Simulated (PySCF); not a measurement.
Isomers of C4H12ClNSi3, mass 192.997 u with the commonest isotopes. The calculation used PBE0/pcSseg-1 in PySCF (dipole) on a GFN2-xTB geometry, gas phase. One conformer each, none proved a minimum here; rigid rotors.

Task: Order these by radius of gyration √(Σ m r²/M), largest first.
A. `[N:1]#[C:2][CH2:3][SiH2:4][C@@H:5]([CH2:6][SiH3:7])[SiH2:8][Cl:9]` with C2–C3–Si4–C5 -166°, C3–Si4–C5–C6 -179°, Si4–C5–C6–Si7 -166°, Si4–C5–Si8–Cl9 -66°
B. `[CH2:1]=[CH:2]/[C:3]([SiH2:4][SiH2:5][NH2:6])=[C:7](\[SiH3:8])[Cl:9]` with C1–C2–C3–Si4 126°, C2–C3–Si4–Si5 -105°, C3–Si4–Si5–N6 2°, Si4–Si5–N6–H 174° and -48°
C. `[CH2:1]=[C:2]([CH3:3])[Si@:4]1([Cl:5])[CH2:6][SiH2:7][N:8]1[SiH3:9]` with C1–C2–Si4–Cl5 10°
D. `[CH3:1][C:2]#[C:3][C@@H:4]([SiH2:5][Cl:6])[N:7]([SiH3:8])[SiH3:9]` with C3–C4–Si5–Cl6 -61°, C3–C4–N7–Si8 136°
E. `[CH2:1]=[CH:2]/[C:3]([SiH2:4][SiH2:5][NH2:6])=[C:7](/[SiH3:8])[Cl:9]` with C1–C2–C3–Si4 -26°, C2–C3–Si4–Si5 89°, C3–Si4–Si5–N6 173°, Si4–Si5–N6–H 174° and -47°

Result: A (2.827 Å), E (2.682 Å), D (2.613 Å), B (2.440 Å), C (2.286 Å).

Task: Order these by rotational constant C, smallest first.
A. `[CH3:1][C:2]#[C:3][C@@H:4]([SiH2:5][Cl:6])[N:7]([SiH3:8])[SiH3:9]` with C3–C4–Si5–Cl6 -61°, C3–C4–N7–Si8 136°
B. `[CH2:1]=[C:2]([CH3:3])[Si@:4]1([Cl:5])[CH2:6][SiH2:7][N:8]1[SiH3:9]` with C1–C2–Si4–Cl5 10°
C. `[CH2:1]=[CH:2]/[C:3]([SiH2:4][SiH2:5][NH2:6])=[C:7](/[SiH3:8])[Cl:9]` with C1–C2–C3–Si4 -26°, C2–C3–Si4–Si5 89°, C3–Si4–Si5–N6 173°, Si4–Si5–N6–H 174° and -47°
D. `[N:1]#[C:2][CH2:3][SiH2:4][C@@H:5]([CH2:6][SiH3:7])[SiH2:8][Cl:9]` with C2–C3–Si4–C5 -166°, C3–Si4–C5–C6 -179°, Si4–C5–C6–Si7 -166°, Si4–C5–Si8–Cl9 -66°
E. `[CH2:1]=[CH:2]/[C:3]([SiH2:4][SiH2:5][NH2:6])=[C:7](\[SiH3:8])[Cl:9]` with C1–C2–C3–Si4 126°, C2–C3–Si4–Si5 -105°, C3–Si4–Si5–N6 2°, Si4–Si5–N6–H 174° and -48°

Result: D (345.8 MHz), C (384.6 MHz), A (418.8 MHz), E (507.2 MHz), B (664.4 MHz).

Task: Order these by rotational constant B, smallest first.
A. `[CH2:1]=[CH:2]/[C:3]([SiH2:4][SiH2:5][NH2:6])=[C:7](\[SiH3:8])[Cl:9]` with C1–C2–C3–Si4 126°, C2–C3–Si4–Si5 -105°, C3–Si4–Si5–N6 2°, Si4–Si5–N6–H 174° and -48°
B. `[CH2:1]=[C:2]([CH3:3])[Si@:4]1([Cl:5])[CH2:6][SiH2:7][N:8]1[SiH3:9]` with C1–C2–Si4–Cl5 10°
C. `[N:1]#[C:2][CH2:3][SiH2:4][C@@H:5]([CH2:6][SiH3:7])[SiH2:8][Cl:9]` with C2–C3–Si4–C5 -166°, C3–Si4–C5–C6 -179°, Si4–C5–C6–Si7 -166°, Si4–C5–Si8–Cl9 -66°
D. `[CH2:1]=[CH:2]/[C:3]([SiH2:4][SiH2:5][NH2:6])=[C:7](/[SiH3:8])[Cl:9]` with C1–C2–C3–Si4 -26°, C2–C3–Si4–Si5 89°, C3–Si4–Si5–N6 173°, Si4–Si5–N6–H 174° and -47°

Result: C (431.2 MHz), D (493.9 MHz), A (605.4 MHz), B (699.2 MHz).

```tsv
SMILES	point group	Ia (u·Å²)	Ib (u·Å²)	Ic (u·Å²)	κ	μa (D)	μb (D)	μc (D)
C=C/C([SiH2][SiH2]N)=C(\[SiH3])Cl	C1	467.53	834.75	996.31	-0.66	0.74	0.78	1.04
N#CC[SiH2][C@@H](C[SiH3])[SiH2]Cl	C1	450.39	1172.13	1461.63	-0.78	3.92	0.46	1.86
C=C(C)[Si@]1(Cl)C[SiH2]N1[SiH3]	C1	533.13	722.79	760.68	-0.75	0.06	1.55	1.07
C=C/C([SiH2][SiH2]N)=C(/[SiH3])Cl	C1	438.66	1023.15	1313.95	-0.72	2.09	0.89	0.11
CC#C[C@@H]([SiH2]Cl)N([SiH3])[SiH3]	C1	591.89	837.31	1206.77	-0.15	0.80	1.19	0.09
```

Cost: 5 timed runs behind this (PBE0/pcSseg-1 NMR shielding; inputs of 21 atoms) took 66 to 79 s of wall time each (median 67 s), on one thread of Arm Neoverse V1. The hosts were shared with other jobs.
